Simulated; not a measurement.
The gradient vanishes at this geometry of [H8NSi3]+.

```xyz
12

Si    -1.5874     0.9365    -0.0606
N     -0.1792     0.1058    -0.0069
Si    -0.1466    -1.7038     0.1268
Si     1.4263     0.9489    -0.0779
H     -1.5577     2.4024    -0.1721
H     -2.8610     0.2044     0.0033
H      0.5253    -2.1937    -1.0929
H     -1.5669    -2.1095     0.2061
H      0.6105    -2.0077     1.3571
H      2.1112     0.6350     1.1915
H      1.1010     2.3850    -0.2188
H      2.1247     0.3968    -1.2555
```
Charge +1, spin multiplicity 1.

Q: Is this stationary point a minimum or a saddle point for PBE0/def2-TZVP, unrestricted as run? Give the evidence from the Hessian.

A: Minimum. Modes (cm⁻¹): 46, 125, 173, 200, 227, 292, 464, 610, 633, 660, 676, 699 (the lowest ones). No other multiplicity that converged ends lower. At this point <S²> = 0.00.
